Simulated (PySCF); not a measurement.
Several molecules and their computed UV-vis stick spectra, shuffled. The calculation used PySCF, TDDFT wB97X-D/def2-SVPD, vertical, gas phase, core orbitals frozen in the response. Geometries: GFN2-xTB; one conformer of each isolated species. Triplets are in the Tamm–Dancoff approximation.

A. `S(C)[Si]1(C=C)CC1`
B. `C#CC#C[SiH2]N(C)C=O`
C. `CN(C)C`

Lowest singlet levels (six at most, fewer where fewer were computed) with oscillator strengths:

1. 201 nm (f 0.028); 169 nm (f 0.009 summed over 2 states); 155 nm (f 0.128); 155 nm (f 0.050); 150 nm (f 0.049 summed over 2 states) [of 8 roots; the last level is left out, as the window may have cut its degenerate partner]; T1 6.10 eV
2. 234 nm (f 0.079); 230 nm (f 0.085); 212 nm (f 0.006); 193 nm (f 0.037); 191 nm (f 0.172); 187 nm (f 0.001); T1 4.15 eV
3. 273 nm (f 0.000); 260 nm (f 0.000); 259 nm (f 0.000); 211 nm (f 0.001); 195 nm (f 0.001); 188 nm (f 0.027); T1 3.76 eV

Problem. Match each spectrum to its molecule.

Solution. 1 = C, 2 = A, 3 = B.
- A: S1 at 5.30 eV, HOMO→LUMO (53%), HOMO→LUMO+1 (31%); Löwdin shares by element: HOMO carbon 36% or more, sulfur 29%, silicon 16% (atoms not listed hold the other 19%); LUMO carbon 63% or more, silicon 12%, hydrogen 5% or more (atoms not listed hold the other 21%); HOMO -7.96 and LUMO 1.15 eV.
- B: S1 at 4.54 eV, HOMO→LUMO (68%), HOMO-1→LUMO+1 (19%); Löwdin shares by element: HOMO (one of a set within 0.03 eV) carbon 83% or more (atoms not listed hold the other 17%); LUMO carbon 77% or more (atoms not listed hold the other 23%); HOMO -9.46 and LUMO 0.35 eV.
- C: S1 at 6.16 eV, HOMO→LUMO (94%); Löwdin shares by element: HOMO nitrogen 58%, carbon 24% (atoms not listed hold the other 18%); LUMO carbon 50%, hydrogen 5% or more (atoms not listed hold the other 44%); HOMO -8.03 and LUMO 2.41 eV; point group C3v.

Run times: 3 timed runs behind this (TDDFT wB97X-D/def2-SVPD; inputs of 13 to 17 atoms) took 9.3 s to 2.3 min of wall time each, on one thread of AMD EPYC or Intel Xeon at 2.5 GHz (where recorded). Some hosts were shared, so the times are rough.
